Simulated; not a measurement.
Reactions of C$_{2}$H$_{6}$SSi (`C[Si]SC`).

Calculated with an electronic-structure code (gas phase, PBE0-D4/def2-TZVP geometries, no zero-point term in ΔE). CBS: MP2 limit from def2 TZ/QZ plus the TZ coupled-cluster correction, frozen cores. Small cases extrapolate CCSD(T) itself. Triplets are unrestricted, without spin–orbit coupling. For Ge outer-core shells are correlated without core-valence functions, which leaves a few kJ/mol of doubt a bond. Scalar relativity is left out up to krypton. Each species was taken in one conformer, which may not be the lowest.

```json
{"reaction": "`C[Si]SC` + `C[CH2][Ge][F]` → `CC[Si]C` + `C[S][Ge][F]`", "MP2/CBS(def2) (kJ/mol)": "17", "HF/CBS(def2) (kJ/mol)": "13", "CCSD(T)/CBS(def2) (kJ/mol)": "14"}
{"reaction": "`C[Si]SC` → `[CH2]` (triplet) + `CS[SiH]`", "MP2/CBS(def2) (kJ/mol)": "491", "HF/CBS(def2) (kJ/mol)": "322", "CCSD(T)/CBS(def2) (kJ/mol)": "474"}
{"reaction": "`C[Si]SC` + `CB(F)F` → `CCB(F)F` + `C[Si]S`", "MP2/CBS(def2) (kJ/mol)": "6", "HF/CBS(def2) (kJ/mol)": "-5", "CCSD(T)/CBS(def2) (kJ/mol)": "2"}
{"reaction": "`C[Si]SC` + `NB(Cl)O[SiH3]` → `CS[Si]Cl` + `CB(N)O[SiH3]`", "MP2/CBS(def2) (kJ/mol)": "-47", "HF/CBS(def2) (kJ/mol)": "-41", "CCSD(T)/CBS(def2) (kJ/mol)": "-47"}
{"reaction": "`C[Si]SC` → `[CH2]` (triplet) + `C[Si]S`", "MP2/CBS(def2) (kJ/mol)": "443", "HF/CBS(def2) (kJ/mol)": "275", "CCSD(T)/CBS(def2) (kJ/mol)": "428"}
{"reaction": "`C[Si]SC` + HCl → `C[Si]Cl` + CH₃SH", "MP2/CBS(def2) (kJ/mol)": "-8", "HF/CBS(def2) (kJ/mol)": "-33", "CCSD(T)/CBS(def2) (kJ/mol)": "-11"}
{"reaction": "`C[Si]SC` + `O[SiH](F)S` → `CS[Si]O` + `C[SiH](F)S`", "MP2/CBS(def2) (kJ/mol)": "-24", "HF/CBS(def2) (kJ/mol)": "-22", "CCSD(T)/CBS(def2) (kJ/mol)": "-24"}
{"reaction": "`C[Si]SC` → `C1CS[SiH2]1`", "MP2/CBS(def2) (kJ/mol)": "-51", "HF/CBS(def2) (kJ/mol)": "-44", "CCSD(T)/CBS(def2) (kJ/mol)": "-39"}
{"reaction": "`C[Si]SC` + H₂O → `C[Si]O` + CH₃SH", "MP2/CBS(def2) (kJ/mol)": "-1", "HF/CBS(def2) (kJ/mol)": "-35", "CCSD(T)/CBS(def2) (kJ/mol)": "-8"}
{"reaction": "`C[Si]SC` + `CSC(N)F` → `CS[Si]N` + `CSC(C)F`", "MP2/CBS(def2) (kJ/mol)": "-110", "HF/CBS(def2) (kJ/mol)": "-110", "CCSD(T)/CBS(def2) (kJ/mol)": "-106"}
```

Largest T1 diagnostic: 0.016, for `CS[SiH]`.

Extrapolated directly: `C[Si]SC` + H₂O → `C[Si]O` + CH₃SH.

Wall times of runs on species here (2 to 13 atoms): PBE0-D4/def2-TZVP relaxation (24 runs), 0.65 to 94 s each on 2 to 4 threads, plus one NVIDIA H100 GPU for one of the runs; PBE0-D4/def2-TZVP vibrational analysis (20 runs), 0.8 s to 3.6 min each on 2 to 4 threads. They ran on various AMD EPYC, Arm Neoverse and Intel Xeon processors (where recorded). Some hosts and some GPUs were shared with other jobs. The program was a development build.
